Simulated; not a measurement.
Results of a calculation; reference values are marked as such.
Species: Ne7+. Configuration: [He] 3d1 (not the ground configuration). Level of theory: non-relativistic Kohn-Sham, PBE, spin-polarised, spherical densities, point nucleus; open shells are filled with parallel spins first (a radial shooting solver on a logarithmic mesh with Libxc functionals).

Normalised radial functions P(r) = r R(r), r in bohr:

| r | 1s up |
|---|---|
| 0.009513 | 0.5298 |
| 0.01321 | 0.7088 |
| 0.01819 | 0.9287 |
| 0.02504 | 1.1942 |
| 0.03449 | 1.4969 |
| 0.04788 | 1.8192 |
| 0.06593 | 2.0957 |
| 0.0908 | 2.2604 |
| 0.125 | 2.2292 |
| 0.1736 | 1.9363 |
| 0.239 | 1.4259 |
| 0.3292 | 0.8367 |
| 0.4533 | 0.3596 |
| 0.6293 | 0.0967 |
| 0.8667 | 0.0149 |
| 1.193 | 0.0010 |
| 1.644 | 0.0000 |
| 2.282 | 0.0000 |
| 3.142 | 0.0000 |
| 4.327 | 0.0000 |

1s up: eigenvalue -1110.6 eV, 0 radial nodes, <r> = 0.156 bohr, 90 % of the charge inside 0.279 bohr.

Timing: the calculation behind this needed 0.04 s on one thread of Arm Neoverse V2. The host was shared with other jobs.
